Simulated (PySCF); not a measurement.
Stepwise substitution at one centre (Sn OCH3-SH). Isolated molecules, 0 K electronic values unless said otherwise. One relaxed conformer stands for each flexible species; it need not be the lowest. Strings in code marks are SMILES.

All values below come from PBE-D3(BJ)/def2-TZVP // PBE0-D3(BJ)/def2-SVP (PySCF). Excitations are Tamm–Dancoff values on a coarser integration grid. The basis has no diffuse functions, so Rydberg states are missing or too high.

| species | HOMO (eV) | HOMO–LUMO gap (eV) | T1 excitation (TDA) (eV) | S1–T1 gap (TDA) (eV) |
|---|---|---|---|---|
| 0 of 4 OCH3 replaced by SH | -6.34 | 3.69 | – | – |
| 1 of 4 OCH3 replaced by SH | -6.32 | 3.62 | 3.48 | 0.26 |
| 2 of 4 OCH3 replaced by SH (`C[O][Sn]([O]C)([SH])[SH]`) | -6.34 | 3.57 | 3.44 | 0.24 |
| 3 of 4 OCH3 replaced by SH (`C[O][Sn]([SH])([SH])[SH]`) | -6.38 | 3.47 | 3.34 | 0.22 |
| 4 of 4 OCH3 replaced by SH (`[Sn]([SH])([SH])([SH])[SH]`) | -6.47 | 3.44 | 3.28 | 0.32 |
